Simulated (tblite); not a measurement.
H₄Al₂F₄N₂, singlet, at a GFN2-xTB geometry (such geometries of metal compounds can be far from the true shape); tblite with GFN1-xTB.

The tblite input:
```
$ tblite run mol.xyz --method gfn1 --charge 0 --spin 0 --guess eeq --json tblite.json --no-restart

# file mol.xyz
12

Al     1.33960302    -0.03754370    -0.02290209
Al    -1.33960302     0.03754370     0.02290209
N      0.03897850     1.40301869    -0.02003304
H      0.04165688     2.00172129    -0.84482882
H      0.07019173     2.02423356     0.78734413
F      2.12685349    -0.03881342     1.41993496
F      2.07594863    -0.07897428    -1.49178681
N     -0.03897850    -1.40301869     0.02003304
H     -0.07019173    -2.02423356    -0.78734413
H     -0.04165688    -2.00172129     0.84482882
F     -2.07594863     0.07897428     1.49178681
F     -2.12685349     0.03881342    -1.41993496
```

What the program printed (banner, timings and long lists left out):

```
xTB calculator
 | screened Coulomb repulsion
 | Coulomb electrostatics
 |  * isotropic Klopman-Ohno-Mataga-Nishimoto electrostatics
 |  * onsite third-order electrostatics
 | DFT-D3(BJ) dispersion correction

halogen bonding energy    0.0000000000000E+00 Eh
repulsion energy          1.1758478413800E-01 Eh
dispersion energy        -4.4734484902215E-03 Eh
number of electrons       4.8000000000000E+01 e
integral cutoff           4.0000000000000E+01 bohr

------------------------------------------------------------
  cycle        total energy    energy error   density error
------------------------------------------------------------
      1     -32.06296541187  -3.2176077E+01   4.2360525E-01
      2     -32.09116532301  -2.8199911E-02   2.6246469E-01
      3     -32.09113241933   3.2903681E-05   2.6283097E-02
      4     -32.09121196125  -7.9541921E-05   3.0937625E-03
      5     -32.09122351767  -1.1556418E-05   7.4647152E-04
      6     -32.09122389547  -3.7779308E-07   9.2283236E-06
------------------------------------------------------------

electronic energy        -3.2204335231114E+01 Eh
total energy             -3.2091223895466E+01 Eh

Post processing:
 | Mayer-Wiberg bond orders

[Info] JSON dump of results written to 'tblite.json'
```
